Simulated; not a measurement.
Species: Sg. Configuration: [Rn] 5f13.5 6d4 7s2 7p0.5 (fractional occupations, a model configuration).

Calculated with a radial shooting solver on a logarithmic mesh with Libxc functionals: Dirac Kohn-Sham, PBE, spin-unpolarised, spherical densities, finite nucleus; open shells are shared between the two j in proportion to 2j + 1; Fermi nuclear charge, rms radius 5.97 fm (estimated from 0.836 A^(1/3) + 0.57 fm).

Energy parts (eV):
part                       energy
total                 -1108728.85
kinetic                1495466.64
electron-nucleus      -2989541.82
Hartree                 402449.42
exchange-correlation    -17103.09

Orbitals (lengths in bohr, moments of r in powers of bohr; <r^-3> diverges for s and p1/2; r(max) is where P^2 peaks):
| orbital | occ. | eigenvalue (eV) | <1/r> | <r> | <r^-3> | r(max) |
|---|---|---|---|---|---|---|
| 1s1/2 | 2 | -165121.0 | 162.6 | 0.01088 | - | 0.006081 |
| 2s1/2 | 2 | -32676.42 | 42.71 | 0.04470 | - | 0.03845 |
| 2p1/2 | 2 | -31745.54 | 42.99 | 0.03523 | - | 0.02596 |
| 2p3/2 | 4 | -23774.91 | 26.91 | 0.04757 | 59900 | 0.03693 |
| 3s1/2 | 2 | -8613.550 | 15.19 | 0.1176 | - | 0.1098 |
| 3p1/2 | 2 | -8168.104 | 15.16 | 0.1093 | - | 0.1004 |
| 3p3/2 | 4 | -6265.502 | 10.88 | 0.1313 | 15850 | 0.1218 |
| 3d3/2 | 4 | -5567.230 | 10.79 | 0.1122 | 2859 | 0.09255 |
| 3d5/2 | 6 | -5220.389 | 10.07 | 0.1184 | 1995 | 0.09793 |
| 4s1/2 | 2 | -2378.932 | 6.495 | 0.2528 | - | 0.2432 |
| 4p1/2 | 2 | -2165.771 | 6.403 | 0.2488 | - | 0.2377 |
| 4p3/2 | 4 | -1635.992 | 4.944 | 0.2898 | 4517 | 0.2774 |
| 4d3/2 | 4 | -1302.261 | 4.774 | 0.2820 | 788.5 | 0.2635 |
| 4d5/2 | 6 | -1211.953 | 4.522 | 0.2933 | 532.0 | 0.2741 |
| 4f5/2 | 6 | -772.6333 | 4.298 | 0.2738 | 141.7 | 0.2262 |
| 4f7/2 | 8 | -746.7185 | 4.203 | 0.2791 | 129.7 | 0.2307 |
| 5s1/2 | 2 | -579.9900 | 2.979 | 0.5066 | - | 0.4889 |
| 5p1/2 | 2 | -488.1538 | 2.872 | 0.5179 | - | 0.4958 |
| 5p3/2 | 4 | -343.6589 | 2.306 | 0.6014 | 1224 | 0.5725 |
| 5d3/2 | 4 | -209.5435 | 2.094 | 0.6461 | 188.2 | 0.5982 |
| 5d5/2 | 6 | -188.5009 | 1.990 | 0.6729 | 124.2 | 0.6210 |
| 6s1/2 | 2 | -93.4425 | 1.274 | 1.079 | - | 0.9985 |
| 6p1/2 | 2 | -63.4360 | 1.156 | 1.174 | - | 1.063 |
| 6p3/2 | 4 | -37.7816 | 0.9101 | 1.429 | 200.4 | 1.269 |
| 5f5/2 | 5.78571 | -35.6466 | 1.553 | 0.8449 | 21.48 | 0.6958 |
| 5f7/2 | 7.71429 | -31.8837 | 1.510 | 0.8679 | 19.17 | 0.7101 |
| 7s1/2 | 2 | -7.9052 | 0.4371 | 2.906 | - | 2.480 |
| 6d3/2 | 1.6 | -6.3138 | 0.6144 | 2.114 | 14.96 | 1.635 |
| 6d5/2 | 2.4 | -4.7443 | 0.5630 | 2.308 | 8.810 | 1.747 |
| 7p1/2 | 0.166667 | -2.9627 | 0.3300 | 3.841 | - | 3.068 |
| 7p3/2 | 0.333333 | -1.4145 | 0.2409 | 5.234 | 10.42 | 4.029 |

The highest occupied level is 7p3/2 at -1.415 eV. The electron density at the nucleus is 2.053e+07 e/bohr^3. The density falls to 0.001 e/bohr^3 at r = 4.89 bohr. Summed over all electrons, <r^2> = 94.08 bohr^2, which gives a Langevin (diamagnetic) susceptibility term of -74.5 x 10^-6 cm^3/mol.

The calculation behind this took 0.24 s of wall time on one thread (processor not recorded).
